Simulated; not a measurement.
Species: neutral hydrogen. Configuration: 2s1 (not the ground configuration).

All-electron calculation, non-relativistic Kohn-Sham, revPBE, spin-unpolarised, spherical densities, point nucleus; without spin polarisation the odd electron is poorly described. Program: a radial shooting solver on a logarithmic mesh with Libxc functionals.

Energy parts (hartree):
part                    energy
total                 -0.12993
kinetic                0.12471
electron-nucleus      -0.24989
Hartree                0.07787
exchange-correlation  -0.08262

Orbitals (lengths in bohr, moments of r in powers of bohr):
orbital  occ.  eigenvalue (hartree)  <r^4>  <r^2>   <1/r>
2s          1              -0.07443   2464  38.88  0.2499

The highest occupied level is 2s at -2.025 eV. The density falls to 0.001 e/bohr^3 at r = 1.28 bohr.

Cost: the calculation behind this took 0.04 s (wall time) on one thread (processor not recorded).
